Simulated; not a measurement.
The numbers below are computed, except where a source is named.
All-electron atom: Fm83+ in [Ne] 3s2 3p5. Code: a radial shooting solver on a logarithmic mesh with Libxc functionals. Model: scalar-relativistic Kohn-Sham, SCAN, spin-polarised, spherical densities, finite nucleus; open shells are filled with parallel spins first (spin-orbit coupling, left out, can overturn this in heavy ions); meta-GGA in the generalised Kohn-Sham scheme; Fermi nuclear charge, rms radius 5.89 fm (estimated from 0.836 A^(1/3) + 0.57 fm).

Unscreened Slater integrals over Kohn-Sham orbitals (cm^-1). They are taken over the spin-up orbitals.

integral,value
"F0(3p,3p)",1557800
"F2(3p,3p)",772100
"F0(3p,3s)",1576000
"G1(3p,3s)",1024100
"F0(3p,2p)",2066600
"F2(3p,2p)",536650
"G0(3p,2p)",219660
"G2(3p,2p)",242740
"F0(3s,3s)",1598900
"F0(3s,2p)",2080600
"G1(3s,2p)",225750
"F0(2p,2p)",4207400
"F2(2p,2p)",1969600

Derived for the open shells (J is the average intra-shell exchange parameter used in DFT+U). 3p: J = F2/5 = 154400 cm^-1.

The calculation behind this took 0.13 s on one thread (processor not recorded).
